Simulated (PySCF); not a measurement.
[Ti(N(CH3)2)4], neutral singlet in the gas phase. 

Z-matrix (Å, degrees):
```
Ti
N 1 1.9177
C 2 1.4488 1 128.96
H 3 1.1026 2 110.15 1 -2.28
H 3 1.1129 4 108.18 2 122.47
H 3 1.1135 4 107.83 5 115.27
C 2 1.4539 3 113.83 4 -178.89
H 7 1.1059 2 110.01 3 177.69
H 7 1.1128 8 107.78 2 -122.33
H 7 1.1131 8 107.72 9 -115.38
N 1 1.9178 2 109.28 3 -13.07
C 11 1.4489 1 128.91 2 -107.01
H 12 1.1026 11 110.16 1 2.30
H 12 1.1129 13 108.18 11 -122.47
H 12 1.1135 13 107.83 14 -115.26
C 11 1.4539 12 113.82 13 178.88
H 16 1.1058 11 110.01 12 -177.67
H 16 1.1128 17 107.78 11 122.33
H 16 1.1131 17 107.72 18 115.38
N 1 1.9178 2 109.31 3 107.00
C 20 1.4489 1 128.90 2 12.75
H 21 1.1026 20 110.15 1 2.41
H 21 1.1129 22 108.18 20 -122.48
H 21 1.1135 22 107.83 23 -115.27
C 20 1.4539 21 113.83 22 178.86
H 25 1.1059 20 110.02 21 -177.57
H 25 1.1128 26 107.78 20 122.34
H 25 1.1131 26 107.71 27 115.38
N 1 1.9179 2 109.74 3 -133.00
C 29 1.4488 1 128.94 2 -133.09
H 30 1.1026 29 110.17 1 -2.35
H 30 1.1129 31 108.18 29 122.48
H 30 1.1135 31 107.82 32 115.26
C 29 1.4540 30 113.82 31 -178.92
H 34 1.1059 29 110.02 30 177.58
H 34 1.1128 35 107.78 29 -122.33
H 34 1.1131 35 107.72 36 -115.38
```
Charge 0, multiplicity 1.

All levels are single points at this geometry (TPSS-D3(BJ)/def2-SVP); Pople sets use spherical d functions. Orbital energies aren't observables, and empty levels follow the basis.

| level | HOMO (eV) | LUMO (eV) | gap (eV) | dipole (D) | vertical IE, Delta-SCF (eV) |
|---|---|---|---|---|---|
| B3LYP-D3(BJ)/def2-TZVP in PySCF | -5.59 | -0.77 | 4.83 | 0.00 | – |
| PBE-D3(BJ)/def2-TZVP in PySCF | -4.57 | -1.48 | 3.09 | 0.00 | – |
| TPSSh-D3(BJ)/def2-TZVP in PySCF | -5.11 | -1.01 | 4.10 | 0.00 | – |
| B3LYP/3-21G in PySCF | -5.11 | -0.17 | 4.94 | 0.00 | – |
| B3LYP/6-31G* (LANL2DZ on Ti) in PySCF | -5.35 | -0.62 | 4.73 | 0.00 | 6.87 |
| B3LYP/LANL2DZ in PySCF | -5.20 | -0.42 | 4.78 | 0.00 | – |
| BP86/6-31G* (LANL2DZ on Ti) in PySCF | -4.42 | -1.37 | 3.05 | 0.00 | – |
| M06-2X/6-31G* (LANL2DZ on Ti) in PySCF | -6.88 | 0.16 | 7.04 | 0.00 | – |
| HF/3-21G in PySCF | -8.62 | 2.89 | 11.51 | 0.00 | – |
